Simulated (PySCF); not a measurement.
# Correlation energy of Md²⁺ (mendelevium, charge +2)

[Rn] 5f12 6d1, one real determinant (an excited configuration). All numbers are calculated (PySCF 2.14, scalar relativity by spin-free X2C-1e, in cc-pVDZ-X2C (9s8p6d4f1g, 100 functions)). Frozen: [Xe] 4f14 5d10; 21 electrons correlated.

| level | correlation energy (mhartree) |
| --- | --- |
| CCSD | -697.15 |
| (T) | -15.07 |
| CCSD(T) | -712.22 |

Diagnostics: T1 = 0.0083, D1 = 0.0392, largest double amplitude 0.051.

**Question.** Is a single reference adequate?

**Answer.** Yes, within this model without spin-orbit coupling: T1 lies below 0.03 and no double amplitude reaches 0.07.

The reference is one real determinant that mixes LS terms of this configuration.
